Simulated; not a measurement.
**Which method gave which barrier?**

Saddle point of CH7FGeO, singlet (CH₅FGe ([CH3][GeH2][F]) + H₂O → CH₆GeO ([CH3][GeH2][OH]) + HF; bonds formed: Ge1–O7, F2–H6; bonds broken: Ge1–F2, H6–O7), PBE0-D4/def2-TZVP structure:

Ge1  (-0.651, 0.051, -0.175)
F2  (0.405, -1.742, -0.156)
H3  (-1.883, -0.867, -0.196)
H4  (-1.125, 1.363, -0.885)
C5  (0.201, 0.559, 1.483)
H6  (0.848, -1.086, -1.230)
O7  (0.729, -0.122, -1.658)
H8  (-0.393, 1.324, 1.986)
H9  (0.324, -0.312, 2.122)
H10  (1.183, 0.977, 1.256)
H11  (0.363, -0.146, -2.547)
(Å)

Basis: def2-TZVPP, with def2-QZVPP for the basis limit; cores frozen in the correlated methods. Filled d shells of the heavier atoms are correlated. The def2 sets are not built for correlating such inner shells, so the correlated values are less sure here. Extrapolation: Hartree–Fock as exp(−7.88 √X), correlation as X^−2.97. Four methods, as single points on the PBE0-D4 structures, gave these electronic barriers from the start structure: 60.9, 101.3, 108.8, 156.9 kJ/mol.

Q: The methods were, in alphabetical order, HF, MP2, PBE0-D4, SPW92. Which gave which? (A judgement: the text doesn't fix the answer.)

A: By the calculation: SPW92 60.9; PBE0-D4 101.3; MP2 108.8; HF 156.9 kJ/mol. For comparison, CCSD(T) at an estimated basis limit (MP2 extrapolated from triple and quadruple zeta, plus CCSD(T) − MP2 in triple zeta) gives 115.1 kJ/mol.

No T1 diagnostic of these runs exceeds 0.012.

The step is the kind of ligand exchange by which a precursor binds to a hydroxyl group, or is hydrolysed, in atomic layer deposition of oxides.

Labels in which every atom is bracketed show which atoms are joined, not bond orders.

For scale, one of the runs: CCSD(T)/def2-TZVPP, 239 basis functions, launched by `dft run in.yaml --threads 8 --pin off --events-out ev --progress --plain --max-ram 19148MiB`. Hardware: 8 CPU threads of an Intel Xeon 6975P-C, shared host. Wall time 22 s; peak host memory 5.2 GiB.
